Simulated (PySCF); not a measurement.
Positional isomers: styrene silyl+mercapto. Gas-phase values, no solvent. One relaxed conformer stands for each flexible species; it need not be the lowest. Strings in code marks are SMILES.

These are PBE-D3(BJ)/def2-TZVP // B3LYP-D3(BJ)/def2-SVP (PySCF) values and carry that method's errors. Delta-SCF ions had no search for a lower state. Excitations are Tamm–Dancoff values on a coarser integration grid. The basis has no diffuse functions, so Rydberg states are missing or too high.

```json
[
 {"species": "`C=C(S)c1ccc([SiH3])cc1` (C–C–S–H torsion -11°, S–C–C–C torsion -38°)", "brightest of the four lowest singlets (TDA) (eV)": "?", "LUMO (eV)": "-2.21", "vertical ionisation energy (Delta-SCF) (eV)": "7.88"},
 {"species": "`C=C(S)c1cccc([SiH3])c1` (C–C–S–H torsion 11°, S–C–C–C torsion 39°)", "brightest of the four lowest singlets (TDA) (eV)": "–", "LUMO (eV)": "-2.06", "vertical ionisation energy (Delta-SCF) (eV)": "7.93"},
 {"species": "`C=C([SiH3])c1ccc(S)cc1` (Si–C–C–C torsion -148°, C–C–S–H torsion -2°)", "brightest of the four lowest singlets (TDA) (eV)": "3.88", "LUMO (eV)": "?", "vertical ionisation energy (Delta-SCF) (eV)": "7.61"},
 {"species": "`C=C([SiH3])c1cccc(S)c1` (Si–C–C–C torsion 38°, C–C–S–H torsion 178°)", "brightest of the four lowest singlets (TDA) (eV)": "4.84", "LUMO (eV)": "-2.15", "vertical ionisation energy (Delta-SCF) (eV)": "–"},
 {"species": "`c1cc(c(C(=C)[SiH3])cc1)S` (Si–C–C–C torsion -98°, C–C–S–H torsion 22°)", "brightest of the four lowest singlets (TDA) (eV)": "?", "LUMO (eV)": "?", "vertical ionisation energy (Delta-SCF) (eV)": "7.90"},
 {"species": "`C=Cc1ccc(S)c([SiH3])c1` (C–C–C–C torsion 0°, C–C–S–H torsion -24°)", "brightest of the four lowest singlets (TDA) (eV)": "?", "LUMO (eV)": "-2.23", "vertical ionisation energy (Delta-SCF) (eV)": "7.61"},
 {"species": "`C=Cc1c([SiH3])cc(cc1)S` (C–C–C–C torsion 16°, C–C–S–H torsion -2°)", "brightest of the four lowest singlets (TDA) (eV)": "4.01", "LUMO (eV)": "-2.22", "vertical ionisation energy (Delta-SCF) (eV)": "7.58"},
 {"species": "`C=Cc1ccc([SiH3])c(S)c1` (C–C–C–C torsion 1°, C–C–S–H torsion -147°)", "brightest of the four lowest singlets (TDA) (eV)": "4.63", "LUMO (eV)": "-2.37", "vertical ionisation energy (Delta-SCF) (eV)": "–"}
]
```

Task: What belongs in the gaps?

Result: 
- `C=C(S)c1ccc([SiH3])cc1` (C–C–S–H torsion -11°, S–C–C–C torsion -38°), brightest of the four lowest singlets (TDA) (eV): 3.72
- `C=C([SiH3])c1ccc(S)cc1` (Si–C–C–C torsion -148°, C–C–S–H torsion -2°), LUMO (eV): -2.11
- `c1cc(c(C(=C)[SiH3])cc1)S` (Si–C–C–C torsion -98°, C–C–S–H torsion 22°), brightest of the four lowest singlets (TDA) (eV): 4.87
- `c1cc(c(C(=C)[SiH3])cc1)S` (Si–C–C–C torsion -98°, C–C–S–H torsion 22°), LUMO (eV): -1.83
- `C=Cc1ccc(S)c([SiH3])c1` (C–C–C–C torsion 0°, C–C–S–H torsion -24°), brightest of the four lowest singlets (TDA) (eV): 4.12
